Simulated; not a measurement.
One start relaxed at several levels (unnamed code in def2-TZVP with def2 ECPs; PBE unrestricted, r2SCAN unrestricted, B3LYP (VWN5) unrestricted, PBE0 unrestricted): [Mo(O)2(OH)]+, multiplicity 1.

```xyz
5

Mo     0.4383    -0.0718     0.5282
O      1.6878    -0.7748    -0.3066
O     -0.3583    -1.1664     1.4543
O     -0.5763     0.8169    -0.5211
H     -1.1916     1.1961    -1.1547
```
Charge +1, spin multiplicity 1.

Bonds are judged by distance (1.2 times the sum of covalent radii, 1.32 for bridging hydrogen, 1.5 where pieces are held stiffly; atoms across a flat four-ring of two O, N, S or halogen bridges, and doubly bridged s-block atoms, are not joined).

```csv
level,first stationary point,lowering from it (kcal/mol),final structure,point group,Mo–O bonds (Å),O–H bonds (Å),lowest mode (cm⁻¹),"rough cost (core-s, shared machine)"
PBE,minimum,0.0,"same bonds, pyramidal, angles summing to 321°",C1,1.672 to 1.828,0.980,229,200
r2SCAN,minimum,0.0,"same bonds, pyramidal, angles summing to 322°",C1,1.659 to 1.816,0.972,229,300
B3LYP (VWN5),minimum,0.0,"same bonds, pyramidal, angles summing to 325°",C1,1.659 to 1.820,0.972,219,300
PBE0,minimum,0.0,[?],C1,[?],[?],[?],300
```

Task: Estimate the withheld PBE0 entries.

Result: 
- PBE0, final structure: same bonds, pyramidal, angles summing to 324°
- PBE0, Mo–O bonds (Å): 1.645 to 1.806
- PBE0, O–H bonds (Å): 0.969
- PBE0, lowest mode (cm⁻¹): 224

No other multiplicity that converged ends lower. At the end point <S²> = 0.00. Spin–orbit coupling is left out, which matters for heavy atoms.
